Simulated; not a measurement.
```yaml
crystal:
  periodic: [false, false, false]
  atoms:
    - {symbol: Hg, position_ang: [1.326583, -0.245167, -0.419394]}
    - {symbol: Hg, position_ang: [-1.328933, 0.241245, 0.415734]}
    - {symbol: Br, position_ang: [2.421850, 1.938222, -1.260985]}
    - {symbol: Br, position_ang: [1.928734, -2.736275, -0.094627]}
    - {symbol: Br, position_ang: [-2.962135, -0.068528, -1.561680]}
    - {symbol: Br, position_ang: [-1.386099, 0.870493, 2.920952]}
basis:
  gaussian: {orbitals: def2-TZVPD, initial_orbitals: start.molden}
total_charge: -1
magnetization: {spin_polarized: true, initial_magnetization: 1}
hamiltonian: {xc: pbe0, dispersion: d4}
scf: {omitted_lower_state_checks: [starts]}
output: {orbitals: {seedname: orbitals}}
```

The file start.molden holds the orbitals of an earlier run on this structure, at another level or in another basis.

```sh
$ dft run in.yaml --threads 4 --pin off --events-out ev --progress --plain --max-ram 4787MiB
```

Does this run fit into the memory that it is given?

No. It has 320 basis functions, and the program plans for 6 GiB where 5 GiB are given.

The PBE0-D4/def2-TZVPD single point behind this (6 atoms in its input) lasted 3 s of wall time on 4 threads of Arm Neoverse V2. The host was shared with other jobs. The program was a development build.
